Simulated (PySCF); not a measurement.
## Pu⁵⁵⁺: ionisation energy

Pu⁵⁵⁺ [Kr] 4d3 (4F) → Pu⁵⁶⁺ [Kr] 4d2 (3F), as a difference of total energies. Calculation: PySCF 2.14, in an even-tempered Gaussian basis (18 s from 7.7 bohr⁻², ratio 2.5; 14 p from 10 bohr⁻², ratio 2.5; 8 d from 10 bohr⁻², ratio 2.5; 4 f from 43 bohr⁻², ratio 2.7; 3 g from 64 bohr⁻², ratio 2.7); the spin-free X2C one-electron Hamiltonian (Gaussian nucleus). The calculations carry no spin-orbit coupling.

```
   method  ionisation energy (eV)
      UHF                  3335.3
BHandHLYP                  3336.7
    TPSSh                  3336.5
```

Spin-orbit coupling is strong in these open shells (close to jj coupling). The scalar numbers leave it out and a first-order estimate fails, so it can dominate the gap to the real levels.

Breit and QED terms and the two-electron picture change are absent.

For comparison: 3366 ± 5 eV (theoretical estimate listed by NIST; NIST Atomic Spectra Database, ionization energies).
